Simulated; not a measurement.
The numbers below are computed, except where a source is named.
Ni I, 28 electrons, occupied as [Ar] 3d7 4s2 4p1 (not the ground configuration).

Code: a radial shooting solver on a logarithmic mesh with Libxc functionals. Model: Dirac Kohn-Sham, BP86, spin-unpolarised, spherical densities, finite nucleus; open shells fill j = l - 1/2 first; Fermi nuclear charge, rms radius 3.7757 fm.

Energy parts (eV):
| part | energy |
|---|---|
| total | -41380.020 |
| kinetic | 42050.591 |
| electron-nucleus | -99200.140 |
| Hartree | 17495.275 |
| exchange-correlation | -1725.746 |

Orbitals (lengths in bohr, moments of r in powers of bohr; <r^-3> diverges for s and p1/2; r(max) is where P^2 peaks):
| orbital | occ. | eigenvalue (eV) | <r^2> | <r^-3> | <1/r> | r(max) |
|---|---|---|---|---|---|---|
| 1s1/2 | 2 | -8221.235 | 0.003934 | - | 28.10 | 0.03539 |
| 2s1/2 | 2 | -991.0504 | 0.07074 | - | 6.098 | 0.2046 |
| 2p1/2 | 2 | -865.5282 | 0.05584 | - | 6.049 | 0.1630 |
| 2p3/2 | 4 | -848.0435 | 0.05741 | 606.8 | 5.924 | 0.1657 |
| 3s1/2 | 2 | -119.3191 | 0.6245 | - | 1.935 | 0.6379 |
| 3p1/2 | 2 | -80.9983 | 0.6882 | - | 1.809 | 0.6395 |
| 3p3/2 | 4 | -78.7463 | 0.7058 | 78.72 | 1.779 | 0.6471 |
| 3d3/2 | 4 | -16.4085 | 1.124 | 7.719 | 1.434 | 0.6183 |
| 3d5/2 | 3 | -16.1456 | 1.137 | 7.552 | 1.426 | 0.6209 |
| 4s1/2 | 2 | -8.1918 | 7.535 | - | 0.5136 | 2.087 |
| 4p1/2 | 1 | -2.7807 | 14.66 | - | 0.3718 | 2.698 |
| 4p3/2 | 0 | -2.6914 | 15.09 | 3.136 | 0.3661 | 2.737 |

The highest occupied level is 4p1/2 at -2.781 eV. The electron density at the nucleus is 1.963e+04 e/bohr^3. The density falls to 0.001 e/bohr^3 at r = 4.57 bohr.

Cost: the calculation behind this needed 0.13 s of wall time on one thread of Intel Xeon Platinum 8488C. The host was shared, so the time is rough.
